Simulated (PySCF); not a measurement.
Computed vibrations of Au(CH3)(H2S)2

Au(CH3)(H2S)2 (singlet). PySCF 2.14.0, RKS PBE0, Au def2-SVP with ECP60, C def2-SVP, H def2-SVP, S def2-SVP; non-relativistic Hamiltonian with scalar-relativistic core potentials where named; density fitting; no spin-orbit coupling. Central differences of gradients.

```xyz
11

Au    0.5366   -0.2869    0.0455
C     2.4408    0.4284    0.0804
H     2.5305    1.3366   -0.5368
H     2.7390    0.6768    1.1113
H     3.1378   -0.3292   -0.3127
S    -2.4894    2.5633   -0.2948
H    -1.6801    2.6387    0.7841
H    -1.4338    2.4730   -1.1327
S    -1.7600   -1.1336   -0.0483
H    -2.0454   -1.2644    1.2676
H    -2.3741    0.0870   -0.1427
```

Run from Python with OMP_NUM_THREADS=2. Where DIIS fails, smearing, a level shift and second-order steps follow.
It took 4.7 min on 2 threads of Arm Neoverse V1, with other jobs on the host.

(1) What are the harmonic wavenumbers and infrared intensities?

(2) Is this a minimum?

Some metal–ligand contacts ended over 25 % longer than in the template from which the work began, so those ligands are loosely bound or lost.

Answers

(1) Negative numbers are unstable modes, those under 60 cm⁻¹ near the noise; a finer grid moves soft modes by up to 10 cm⁻¹.
```csv
cm⁻¹,km/mol,symmetry
-58,–,
-44,–,
29,3.5,
98,1.7,
122,0.6,
139,10.1,
182,8.6,
221,4.5,
278,74.5,
316,5.5,
502,6.7,
569,8.8,
613,8.6,
772,26.8,
774,27.1,
1181,1.6,
1193,5.0,
1207,12.1,
1431,0.2,
1432,0.6,
2506,362.4,
2703,6.0,
2718,1.0,
2738,0.6,
3044,29.5,
3150,7.8,
3152,7.8,
```

(2) Probably not: 2 unstable, though so soft as to be near the noise; the lowest moves the atoms so:
```
Au   0.00  0.00  0.00
C    0.00  0.00  0.01
H    0.00 -0.01 -0.01
H   -0.01  0.02  0.01
H    0.00 -0.01  0.03
S   -0.01  0.00  0.02
H    0.56 -0.15 -0.39
H   -0.45  0.09 -0.54
S    0.00  0.00 -0.01
H   -0.01  0.01 -0.01
H    0.01  0.00 -0.03
```
